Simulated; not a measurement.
`P[SiH]1CN1` + HCl → `Cl[SiH]1CN1` + PH₃ at 700 K and 1 bar (cleavage of the Si–P bond).

Calculated with an electronic-structure code (gas phase, PBE0-D4/def2-TZVP geometries, no zero-point term in ΔE). CCSD(T)/CBS adds triple-zeta CCSD(T) − MP2 to the extrapolated MP2 energy (def2 sets, frozen cores). This one scheme is used for every species. One conformer a species, not always the lowest.

```csv
species,CCSD(T)/CBS energy (Eh),H − E (kJ/mol),S (J/(mol·K))
`P[SiH]1CN1`,-726.34548,253.3,434.3
HCl,-460.38127,38.4,211.8
`Cl[SiH]1CN1`,-844.03308,197.7,392.2
PH₃,-342.72256,91.5,248.3
```

H − E and S are ideal-gas, rigid-rotor, harmonic terms from PBE0-D4/def2-TZVP, for one conformer and one mirror image of each species. 1 Eh = 2625.50 kJ/mol, R = 8.31446 J/(mol·K).

**Question.** By hand: ΔE, ΔH, ΔS and ΔG.

**Answer.** ΔE = (-844.03308) + (-342.72256) − (-726.34548) − (-460.38127) = -0.02889 Eh = -75.9 kJ/mol. Δ(H − E) = 197.7 + 91.5 − 253.3 − 38.4 = -2.5, so ΔH = -78.4 kJ/mol. ΔS = 392.2 + 248.3 − 434.3 − 211.8 = -5.6 J/(mol·K). ΔG = -78.4 − 700 × (-5.6)/1000 = -74.5 kJ/mol.

**Question.** By hand: the equilibrium constant, and the temperature at which ΔG would vanish if ΔH and ΔS stayed fixed.

**Answer.** log₁₀ K = −ΔG/(RT ln 10) = 5.6. ΔG = 0 at ΔH/ΔS = 14000 K, far beyond where these terms or the molecules hold.

The number of gas molecules stays the same, so ΔS is small and ΔH decides. A doubt of 5 kJ/mol in ΔE shifts log₁₀ K by 0.4 here. Other conformers and mirror images would add mixing entropy, several J/(mol·K) or more a flexible species. These are equilibria of isolated gas molecules and say nothing of rates. Largest T1 diagnostic: 0.014 (customary marks: 0.02 for closed shells, 0.045 for open ones).

Wall-clock times of runs on species here (2 to 10 atoms): PBE0-D4/def2-TZVP relaxation (4 runs), 0.65 to 45 s each; PBE0-D4/def2-TZVP vibrational analysis (4 runs), 1.5 s to 3.3 min each. They ran on 2 threads of Arm Neoverse V1 or Intel Xeon Platinum 8259CL (where recorded). Some hosts were shared with other jobs. The program was a development build.
